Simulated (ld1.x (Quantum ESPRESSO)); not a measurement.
Reading a pseudo-wave (curium)

Columns: radius, all-electron u(r) and pseudo u(r) of the 6d shell (level -2.32 eV) of curium in the configuration [Xe] 4f14 5d10 6s2 5f7 6p6 6d1 7s1.75 7p0.25; PBE, scalar-relativistic, TM scheme, ld1.x (Quantum ESPRESSO) 7.5.

| r (bohr) | all-electron | pseudo |
| --- | --- | --- |
| 0.165 | -0.0498 | -0.0014 |
| 0.330 | -0.0976 | -0.0107 |
| 0.495 | 0.1749 | -0.0343 |
| 0.660 | 0.2578 | -0.0758 |
| 0.825 | 0.1580 | -0.1352 |
| 0.990 | -0.0125 | -0.2088 |
| 1.155 | -0.1833 | -0.2903 |
| 1.320 | -0.3261 | -0.3719 |
| 1.485 | -0.4340 | -0.4462 |
| 1.650 | -0.5095 | -0.5075 |
| 1.815 | -0.5583 | -0.5529 |
| 1.980 | -0.5861 | -0.5819 |
| 2.145 | -0.5982 | -0.5961 |
| 2.310 | -0.5988 | -0.5983 |
| 2.475 | -0.5914 | -0.5915 |
| 2.640 | -0.5784 | -0.5786 |
| 2.805 | -0.5617 | -0.5617 |
| 2.970 | -0.5425 | -0.5425 |
| 3.135 | -0.5217 | -0.5217 |
| 3.300 | -0.5002 | -0.5002 |
| 3.465 | -0.4782 | -0.4782 |
| 3.630 | -0.4560 | -0.4560 |
| 3.795 | -0.4340 | -0.4340 |
| 3.960 | -0.4123 | -0.4123 |
| 4.125 | -0.3910 | -0.3910 |
| 4.290 | -0.3702 | -0.3702 |

(1) How many radial nodes do the two functions have?

(2) Where does each function peak?

(3) Is the pseudo-wave norm-conserving?

Results:

(1) The all-electron 6d function has n − l − 1 = 3 (the table is too coarse to show those close to the nucleus); the pseudo-wave has 0, since the states of the same l below it are removed with the core.

(2) Outermost all-electron maximum near 2.31 bohr, pseudo maximum near 2.31 bohr (to the table’s step).

(3) Yes: the TM scheme keeps the norm inside the radius equal to the all-electron one, which fixes the energy derivative of the logarithmic derivative at the level.

The run behind this took 2.6 s (wall time) on one thread (processor not recorded).
